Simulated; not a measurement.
Br IV, configuration [Ar] 3d10 4s2 4p2.

Method: Dirac Kohn-Sham, PBEsol, spin-unpolarised, spherical densities, finite nucleus; open shells are shared between the two j in proportion to 2j + 1; Fermi nuclear charge, rms radius 4.1629 fm; computed with a radial shooting solver on a logarithmic mesh with Libxc functionals.

Energy parts (hartree):
total: -2602.29815
kinetic: 2668.31560
electron-nucleus: -6242.87625
Hartree: 1061.58370
exchange-correlation: -89.32120

Orbitals (lengths in bohr, moments of r in powers of bohr; r(max) is where P^2 peaks; r(90%) holds 90 % of the orbital's charge):
orbital      occ.  eigenvalue (hartree)  r(90%)   r(max)   <1/r>       <r^4>
1s1/2           2             -490.3284  0.0765  0.02793   35.64  0.00001563
2s1/2           2             -65.03921   0.293   0.1594   7.951    0.003106
2p1/2           2             -58.72786   0.266   0.1252   7.920    0.002136
2p3/2           4             -56.98381   0.272   0.1285   7.660    0.002310
3s1/2           2             -10.14248   0.821   0.4844   2.606      0.1945
3p1/2           2              -7.94756   0.851   0.4754   2.489      0.2235
3p3/2           4              -7.69595   0.866   0.4841   2.427      0.2404
3d3/2           4              -3.88379   0.963   0.4286   2.169      0.3856
3d5/2           6              -3.84367   0.970   0.4313   2.152      0.3959
4s1/2           2              -1.99296    2.26    1.370  0.8617       11.05
4p1/2    0.666667              -1.48524    2.58    1.522  0.7541       18.65
4p3/2     1.33333              -1.45815    2.61    1.547  0.7411       19.74

The highest occupied level is 4p3/2 at -39.678 eV. The electron density at the nucleus is 4.43e+04 e/bohr^3.

The run behind this needed 0.1 s of wall time on one thread (processor not recorded).
